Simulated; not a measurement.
Polarisability of the meitnerium ion Mt4+, [Rn] 5f14 6d5, at imaginary frequency. Method: scalar-relativistic Kohn-Sham, LDA (Slater exchange, Perdew-Wang correlation), spin-unpolarised, spherical densities, finite nucleus; Fermi nuclear charge, rms radius 6.02 fm (estimated from 0.836 A^(1/3) + 0.57 fm); computed with a radial shooting solver on a logarithmic mesh with Libxc functionals. Response by self-consistent Sternheimer equations with the Hartree and adiabatic LDA kernel, the relativistic mass of each level held fixed and spin-orbit coupling left out.

w (hartree)  alpha1(iw) (bohr^3)
0.00266                    7.190
0.0143                     7.188
0.0360                     7.179
0.0697                     7.148
0.118                      7.073
0.186                      6.911
0.280                      6.606
0.413                      6.094
0.605                      5.342
0.892                      4.370
1.35                       3.262
2.12                       2.149
3.59                       1.192
6.94                      0.5041
17.5                      0.1210

Static values: alpha1 = 7.190 bohr^3 (1.065 angstrom^3; uncoupled 11.67). C6 = 48.59, triple-dipole C9 = 235.9 atomic units. One-pole (London) frequency 4 C6 / (3 alpha1^2) = 1.253 hartree, against 1.713 for minus the highest occupied eigenvalue.

The run behind this took 1 s of wall time on one thread (processor not recorded).
